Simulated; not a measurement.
**One molecule, several partners**

HCN beside different partners, each pair relaxed from a docking trial to one local arrangement, named by its closest contact against the van der Waals radii; a more strongly bound one may exist. Pairs that react, share a proton or have a doubtful reference are left out. Counterpoise interaction energies from the frozen fragments; negative means bound. Gas-phase electronic energies, without zero-point energy, by CCSD(T) at an estimated basis limit (MP2 extrapolated from triple and quadruple zeta, plus CCSD(T) − MP2 in triple zeta); the program, def2-TZVPPD and QZVPPD, frozen cores, core potentials past krypton, on PBE0-D4/def2-TZVP structures. Extrapolation: Hartree–Fock as exp(−7.88 √X), correlation as X^−2.97.

```
                     partner  closest contact, atom of HCN first (Å)  interaction energy (kcal/mol)
                         HCl                             H···Cl 2.65                          -1.66
            CH₄O (SMILES CO)                              H···O 1.96                              ?
                        SbH₃                             N···Sb 3.40                          -1.80
                          N₂                              H···N 2.46                          -1.22
                         SO₂                              H···O 2.18                          -2.79
SiH₄O₄ (SMILES O[Si](O)(O)O)                              H···O 2.14                          -5.30
```

Problem. What is the interaction energy with CH₄O (SMILES CO)? (An estimate is asked for; the value comes from the calculation.)

Solution. By the calculation: -5.68 kcal/mol. It counts from the two fragments frozen as in the pair.

Problem. Which of these pairs would not bind at these structures without electron correlation? (Judge from chemistry; the calculation decides.)

Solution. Computed: None: Hartree–Fock already binds all of them.

T1 diagnostic: at most 0.021. The filled d shells of Sb are correlated in sets not built for that, so values that involve them are less sure.

For scale, one of the runs: CCSD(T)/def2-TZVPPD, 367 basis functions (an equivalent command: `dft run in.yaml --threads 2 --backend cuda`). Hardware: 2 CPU threads and a share of one NVIDIA H100, shared host. Wall time 18 s; peak host memory 0.83 GiB.
